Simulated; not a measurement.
Cm3+, 93 electrons, occupied as [Rn] 5f7. Method: Dirac Kohn-Sham, exchange-only LDA, spin-unpolarised, spherical densities, point nucleus; open shells fill j = l - 1/2 first; computed with a radial shooting solver on a logarithmic mesh with Libxc functionals.

Unscreened Slater integrals over Kohn-Sham orbitals (cm^-1). Large and small components are both included.

| integral | value |
|---|---|
| F0(5f7/2,5f7/2) | 162650 |
| F2(5f7/2,5f7/2) | 80108 |
| F4(5f7/2,5f7/2) | 52014 |
| F6(5f7/2,5f7/2) | 38075 |
| F0(5f7/2,5f5/2) | 164840 |
| F2(5f7/2,5f5/2) | 81245 |
| F4(5f7/2,5f5/2) | 52784 |
| G2(5f7/2,5f5/2) | 81136 |
| G4(5f7/2,5f5/2) | 52727 |
| G6(5f7/2,5f5/2) | 38614 |
| F0(5f7/2,6p3/2) | 129050 |
| F2(5f7/2,6p3/2) | 56809 |
| G2(5f7/2,6p3/2) | 37374 |
| G4(5f7/2,6p3/2) | 27566 |
| F0(5f7/2,6p1/2) | 142890 |
| G4(5f7/2,6p1/2) | 36716 |
| F0(5f5/2,5f5/2) | 167120 |
| F2(5f5/2,5f5/2) | 82490 |
| F4(5f5/2,5f5/2) | 53642 |
| F0(5f5/2,6p3/2) | 130010 |
| F2(5f5/2,6p3/2) | 56345 |
| G2(5f5/2,6p3/2) | 35924 |
| G4(5f5/2,6p3/2) | 26670 |
| F0(5f5/2,6p1/2) | 144230 |
| G2(5f5/2,6p1/2) | 49769 |
| F0(6p3/2,6p3/2) | 114350 |
| F2(6p3/2,6p3/2) | 62661 |
| F0(6p3/2,6p1/2) | 122010 |
| G2(6p3/2,6p1/2) | 62121 |
| F0(6p1/2,6p1/2) | 132310 |

Time and hardware: the calculation behind this took 0.2 s of wall time on one thread (processor not recorded).
